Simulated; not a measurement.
Reactions of `[OH][AlH][NH][SiH3]`.

Program: an electronic-structure code. Geometries: PBE0-D4/def2-TZVP. ΔE: electronic, gas phase. CCSD(T)/CBS adds triple-zeta CCSD(T) − MP2 to the extrapolated MP2 energy (def2 sets, frozen cores). This one scheme is used for every species. DFT in def2-TZVPP. B3LYP here is the variant with VWN-RPA as its local correlation; programs differ in this. For Ge, Ti outer-core shells are correlated without core-valence functions, which leaves a few kJ/mol of doubt a bond. Scalar relativity is left out up to krypton. One conformer a species, not always the lowest.

```csv
reaction,CCSD(T)/CBS(def2) (eV)
`[OH][AlH][NH][SiH3]` + `CB[SiH2]Cl` → `[SiH3][NH][AlH][SiH2]Cl` + `CBO`,-0.32
`[OH][AlH][NH][SiH3]` + `CCC=S` → `[OH][AlH][CH]=S` + `CCN[SiH3]`,1.56
`[OH][AlH][NH][SiH3]` + `C[NH][GeH3]` → `[SiH3][NH][GeH3]` + `C[NH][AlH][OH]`,0.03
`[OH][AlH][NH][SiH3]` + `C=C(C)[SiH2]F` → `F[SiH2][AlH][NH][SiH3]` + `C=C(C)O`,2.06
`[OH][AlH][NH][SiH3]` + `[NH2][Ti]([OH])([OH])[F]` → `[F][AlH][NH][SiH3]` + `[NH2][Ti]([OH])([OH])[OH]`,?
`[OH][AlH][NH][SiH3]` + NH₃ → `[NH2][AlH][OH]` + `N[SiH3]`,0.12
`[OH][AlH][NH][SiH3]` + `NC(=O)S` → `O=[C](S)[AlH][OH]` + `NN[SiH3]`,?
`[OH][AlH][NH][SiH3]` + `[OH][GeH]` → `[SiH3][O][GeH]` + `[NH2][AlH][OH]`,-0.41
`[OH][AlH][NH][SiH3]` + `[AlH2][SiH2]O[SiH3]` → `[AlH2][SiH]([SiH3])O[SiH3]` + `[NH2][AlH][OH]`,?
`[OH][AlH][NH][SiH3]` + `C[Si](O)(F)[SiH3]` → `C[Si](O)(F)[AlH][OH]` + `[SiH3]N[SiH3]`,0.58
```

Question: Fill in the missing values. (Estimate.)

Answer: Computed: `[OH][AlH][NH][SiH3]` + `[NH2][Ti]([OH])([OH])[F]` → `[F][AlH][NH][SiH3]` + `[NH2][Ti]([OH])([OH])[OH]`: -0.08 eV; `[OH][AlH][NH][SiH3]` + `NC(=O)S` → `O=[C](S)[AlH][OH]` + `NN[SiH3]`: +3.11 eV; `[OH][AlH][NH][SiH3]` + `[AlH2][SiH2]O[SiH3]` → `[AlH2][SiH]([SiH3])O[SiH3]` + `[NH2][AlH][OH]`: +0.51 eV.

Largest T1 diagnostic: 0.024, for `[NH2][Ti]([OH])([OH])[OH]`.

Wall-clock times of runs on species here (4 to 14 atoms): PBE0-D4/def2-TZVPP single point (29 runs), 0.46 to 10 s each on 2 to 4 threads, plus one NVIDIA H100 GPU for one of the runs; PBE0-D4/def2-TZVP vibrational analysis (25 runs), 7.5 s to 5 min each on 2 to 4 threads. They ran on various AMD EPYC, Arm Neoverse and Intel Xeon processors (where recorded). Some hosts and some GPUs were shared, and the program was a development build.
